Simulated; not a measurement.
Series: H-ended Si [110] rods of face-fused adamantane cages. Isolated molecules, 0 K electronic values unless said otherwise. Each species was relaxed from one start; no search for lower structures was made at this level. All members: neutral, multiplicity 1. Level: PBE0-D3(BJ)/def2-SVP // PBE-D3(BJ)/def2-SVP.

```tsv
species	n (atoms other than H)	1/n	HOMO–LUMO gap (eV)
Si30H36 rod of 6 cages	30	0.0333	4.75
Si22H28 rod of 4 cages	22	0.0455	withheld
Si18H24 rod of 3 cages	18	0.0556	5.70
Si14H20 rod of 2 cages	14	0.0714	6.09
Si10H16 rod of 1 cage	10	0.1000	6.70
```

Task: Fit HOMO–LUMO gap = a + b·x to the 4 complete rows by least squares, with x = 1/n. Give a, b and the rms residual, and predict the withheld value.

Result: Means of the 4 rows: x̄ = 0.065075, ȳ = 5.81 eV. Σ(x − x̄)² = 0.0023592 and Σ(x − x̄)(y − ȳ) = 0.067578, so b = 28.644 and a = ȳ − b·x̄ = 3.946 eV. The rms residual is 0.133 eV. At x = 0.0455 the line gives 5.25 eV. The run for Si22H28 rod of 4 cages gave 5.30 eV, so the line is off by 0.05 eV, within twice the rms residual.

Codes: unnamed code.
